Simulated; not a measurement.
All-electron atom: the platinum ion Pt3+ in [Kr] 4d10 4f14 5s2 5p5 5d7 6d1 (not the ground configuration). All-electron calculation, Dirac Kohn-Sham, RPBE, spin-unpolarised, spherical densities, point nucleus; open shells are shared between the two j in proportion to 2j + 1. Program: a radial shooting solver on a logarithmic mesh with Libxc functionals.

Unscreened Slater integrals over Kohn-Sham orbitals (eV). Large and small components are both included. Empty in this configuration: 6s1/2.

| integral | value |
|---|---|
| F0(6d5/2,6d5/2) | 6.2425 |
| F2(6d5/2,6d5/2) | 3.4269 |
| F4(6d5/2,6d5/2) | 2.3476 |
| F0(6d5/2,6d3/2) | 6.2927 |
| F2(6d5/2,6d3/2) | 3.4529 |
| G2(6d5/2,6d3/2) | 3.4498 |
| G4(6d5/2,6d3/2) | 2.3624 |
| F0(6d5/2,5d5/2) | 7.8837 |
| F2(6d5/2,5d5/2) | 1.9001 |
| F4(6d5/2,5d5/2) | 0.85964 |
| G0(6d5/2,5d5/2) | 0.43848 |
| G2(6d5/2,5d5/2) | 0.56836 |
| G4(6d5/2,5d5/2) | 0.47166 |
| F0(6d5/2,5d3/2) | 7.9072 |
| F2(6d5/2,5d3/2) | 1.8567 |
| G2(6d5/2,5d3/2) | 0.57040 |
| G4(6d5/2,5d3/2) | 0.46904 |
| F0(6d5/2,6s1/2) | 7.4238 |
| G2(6d5/2,6s1/2) | 1.4505 |
| F0(6d3/2,6d3/2) | 6.3448 |
| F2(6d3/2,6d3/2) | 3.4829 |
| F0(6d3/2,5d5/2) | 7.9943 |
| F2(6d3/2,5d5/2) | 1.9538 |
| G2(6d3/2,5d5/2) | 0.56599 |
| G4(6d3/2,5d5/2) | 0.47336 |
| F0(6d3/2,5d3/2) | 8.0180 |
| F2(6d3/2,5d3/2) | 1.9079 |
| G0(6d3/2,5d3/2) | 0.43663 |
| G2(6d3/2,5d3/2) | 0.56488 |
| F0(6d3/2,6s1/2) | 7.5265 |
| G2(6d3/2,6s1/2) | 1.6069 |
| F0(5d5/2,5d5/2) | 17.092 |
| F2(5d5/2,5d5/2) | 9.0184 |
| F4(5d5/2,5d5/2) | 6.0312 |
| F0(5d5/2,5d3/2) | 17.319 |
| F2(5d5/2,5d3/2) | 9.1313 |
| G2(5d5/2,5d3/2) | 9.1200 |
| G4(5d5/2,5d3/2) | 6.1006 |
| F0(5d5/2,6s1/2) | 12.677 |
| G2(5d5/2,6s1/2) | 3.0167 |
| F0(5d3/2,5d3/2) | 17.558 |
| F2(5d3/2,5d3/2) | 9.2622 |
| F0(5d3/2,6s1/2) | 12.751 |
| G2(5d3/2,6s1/2) | 2.8151 |
| F0(6s1/2,6s1/2) | 10.920 |

Run time: the calculation behind this took 0.23 s of wall time on one thread (processor not recorded).
